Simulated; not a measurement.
# Ligand exchange: C4H10 + SiH3I → C3H7I + SiH3(CH3)

Species: C4H10 (isobutane) `CC(C)C`, singlet; SiH3I `[SiH3]I`, singlet; C3H7I (2-iodopropane) `CC(C)I`, singlet; SiH3(CH3) (methylsilane), singlet. The partners trade CH3 for I: C–CH3 and Si–I bonds give way to C–I and Si–CH3.

Shapes, held fixed at every level: PBE0-D4/def2-TZVP. Programs: an electronic-structure code. The zero-point and thermal change to 298 K, harmonic and unscaled (PBE0-D4/def2-TZVP), is -4.7 kJ/mol.

| level | kind | ΔH(298 K) (kJ/mol) | less CCSD(T)/def2-TZVPP | core time (sum over the molecules) |
| --- | --- | --- | --- | --- |
| SPW92/def2-TZVPP | LDA | +73.6 | +2.7 | 10 s |
| PBE-D4/def2-TZVPP | GGA | +69.9 | -1.0 | 19 s |
| BHLYP-D4/def2-TZVPP | global hybrid | +78.4 | +7.5 | 25 s |
| PBE0-D4/def2-TZVPP | global hybrid | +77.2 | +6.3 | 20 s |
| r2SCAN0-D4/def2-TZVPP | global hybrid | +79.3 | +8.4 | 32 s |
| MP2/def2-SVP | perturbation theory | +84.6 | +13.7 | – |
| CCSD(T)/def2-SVP | coupled cluster or CI | +84.8 | +13.9 | 34 s |
| CCSD(T)/def2-TZVPP | coupled cluster or CI | +70.9 | 0.0 | 13 min |

The highest level, CCSD(T)/def2-TZVPP, gives ΔH(298 K) = +70.9 kJ/mol; the levels span +69.9 to +84.8. The column of differences is taken from that level and isn't an error. No measured value is set beside it here. For atoms past krypton def2 sets carry core potentials with scalar relativity. Outer-core shells of I are correlated in most correlated rows, in sets that cover them unevenly. Core time is wall time times threads, on shared x86 and Arm servers, and rough.

Timing: 32 timed runs behind this (inputs of 5 to 14 atoms) needed 0.35 s to 2.6 min of wall time each (median 1.8 s), on 2 to 4 threads of Arm Neoverse V2 or Intel Xeon 6975P-C (where recorded). Of these: PBE-D4/def2-TZVPP single point (4 runs), 0.75 to 2 s each; PBE0-D4/def2-TZVP vibrational analysis (4 runs), 18 s to 2 min each. This isn't a like-for-like benchmark. Some hosts were shared, and the program was a development build.
